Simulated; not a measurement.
```xyz
11

N    -1.111    1.198   -0.923
C     0.120    0.893   -0.210
Ge    0.202   -1.010    0.187
O     1.195   -1.192    1.639
F     1.055   -1.841   -1.086
H    -1.916    1.133   -0.314
H    -1.092    2.140   -1.292
H     0.973    1.083   -0.866
H     0.293    1.455    0.718
H    -1.140   -1.754    0.309
H     1.419   -2.104    1.838
```

Charge 0, multiplicity 1.

**Question.** List the PBE0/def2-TZVPP orbital energies in eV (the Gaussian-basis code of the program). (Best estimate.)

**Answer.** Computed: Occupied: -10860.69, -1358.84, -1208.68, -1208.66, -1208.64, -672.78, -522.64, -391.33, -279.20, -171.69, -121.54, -121.48, -121.42, -34.77, -34.45, -34.30, -34.27, -34.26, -31.41, -27.58, -25.09, -18.99, -15.63, -14.16, -13.64, -12.89, -12.04, -11.61, -11.21, -10.92, -9.84, -9.45, -8.82, -7.23. Lowest empty: 0.43, 0.83, 1.03, 1.75, 2.43, 2.50, 3.04, 3.42.
